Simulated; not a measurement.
The gradient vanishes at this geometry of Fe2H6.

```xyz
8

Fe     0.7693     0.0000    -0.8443
Fe    -0.7693     0.0000     0.8443
H      1.8477     0.0000    -2.0284
H     -0.7992     1.0810    -0.7278
H     -0.7992    -1.0810    -0.7278
H      0.7992     1.0810     0.7278
H     -1.8477     0.0000     2.0284
H      0.7992    -1.0810     0.7278
```
Charge 0, spin multiplicity 11.

### Question
A frequency calculation with PBE-D3(BJ)/def2-TZVP, unrestricted follows. What does it show?

### Answer
Minimum. Harmonic wavenumbers (cm⁻¹): 320, 427, 427, 453, 453, 546, 560, 560, 594, 594, 691, 869 (the lowest ones). The finite-difference Hessian keeps the D3 coordination weights fixed. Another start of this set ends 14.2 kcal/mol lower at this level (three-dimensional, 9 bonds (2 Fe with 5 neighbours, 2 H with 2 neighbours); D2h). At this point <S²> = 30.01.  The multiplicity was held at 11; other spin states were not compared, and one may lie lower.
